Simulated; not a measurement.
C, configuration [He] 2s2 2p1.75 3s0.25 (fractional occupations, a model configuration). Calculated with a radial shooting solver on a logarithmic mesh with Libxc functionals: Dirac Kohn-Sham, PBE, spin-unpolarised, spherical densities, point nucleus; open shells fill j = l - 1/2 first.

Unscreened Slater integrals over Kohn-Sham orbitals (eV). Large and small components are both included. Empty in this configuration: 2p3/2.

integral,value
"F0(3s1/2,3s1/2)",3.2046
"F0(3s1/2,2p1/2)",4.2967
"G1(3s1/2,2p1/2)",0.22895
"F0(3s1/2,2s1/2)",4.3184
"G0(3s1/2,2s1/2)",0.15046
"F0(3s1/2,1s1/2)",4.5406
"G0(3s1/2,1s1/2)",0.057304
"F0(3s1/2,2p3/2)",4.2966
"G1(3s1/2,2p3/2)",0.22921
"F0(2p1/2,2p1/2)",14.719
"F0(2p1/2,2s1/2)",15.307
"G1(2p1/2,2s1/2)",9.3733
"F0(2p1/2,1s1/2)",21.385
"G1(2p1/2,1s1/2)",1.9555
"F0(2p1/2,2p3/2)",14.714
"G2(2p1/2,2p3/2)",6.5754
"F0(2s1/2,2s1/2)",16.014
"F0(2s1/2,1s1/2)",22.725
"G0(2s1/2,1s1/2)",1.5938
"F0(2s1/2,2p3/2)",15.302
"G1(2s1/2,2p3/2)",9.3706
"F0(1s1/2,1s1/2)",94.908
"F0(1s1/2,2p3/2)",21.368
"G1(1s1/2,2p3/2)",1.9523
"F0(2p3/2,2p3/2)",14.708
"F2(2p3/2,2p3/2)",6.5741

The calculation behind this took 0.09 s on one thread (processor not recorded).
